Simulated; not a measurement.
Ideal-gas functions of CH5FNSn, SMILES `C[NH][SnH][F]` radical at 400 K and 1 bar, from a frequency run at PBE0-D4/def2-TZVP.

Molar mass 168.77 g/mol, point group C1 (symmetry number 1), electronic degeneracy 2, moments of inertia 56.16, 210.794, 258.243 u Å². Harmonic wavenumbers (cm⁻¹, unscaled): 66, 118, 162, 243, 448, 473, 510, 587, 613, 1069, 1115, 1117, 1367, 1448, 1477, 1505, 1719, 3006, 3061, 3103, 3560.

Use S(trans) = R[1.5 ln M + 2.5 ln T − 1.1517]; rotational temperatures θ = 24.2544 K / I; S(rot) = R[ln(√π/σ · √(T³/θAθBθC)) + 1.5]; for each mode x = 1.438777 ν̃/T, S = R[x/(eˣ − 1) − ln(1 − e⁻ˣ)] and H = RT x/(eˣ − 1); 1 cm⁻¹ = 0.0119627 kJ/mol; R = 8.31446 J/(mol·K).

By hand: the entropy, in J/(mol·K).

Translation 178.9. Rotation: θ = 0.4319, 0.1151, 0.0939 K, giving 114.3. Vibration, mode by mode: 20.29, 15.50, 12.92, 9.69, 5.19, 4.83, 4.35, 3.49, 3.24, 0.88, 0.77, 0.76, 0.36, 0.28, 0.26, 0.24, 0.12, 0.00, 0.00, 0.00, 0.00, in all 83.2. Electronic 5.8. Sum 382.2 J/(mol·K).

By hand: H − E and G − E in kJ/mol, counted from the electronic energy.

Zero-point energy ½ × 26767 × 0.0119627 = 160.1; thermal vibration 17.0; translation, rotation and pV give 4 RT = 13.3. H − E = 190.4 kJ/mol, and G − E = 190.4 − 400 × 382.2/1000 = 37.5 kJ/mol.

Vibration gives 22 % of the entropy, 35.8 J/(mol·K) of it from the modes under 150 cm⁻¹: soft modes count most, and the harmonic formula is weakest for them. The sum counts one conformer and one mirror image; others add a mixing term.

Wall-clock times of runs on this molecule (9 atoms): PBE0-D4/def2-TZVP relaxation, 12 s; PBE0-D4/def2-TZVP vibrational analysis, 43 s. They ran on 4 threads of AMD EPYC 9R45. The hosts were shared, so the times are rough. The program was a development build.
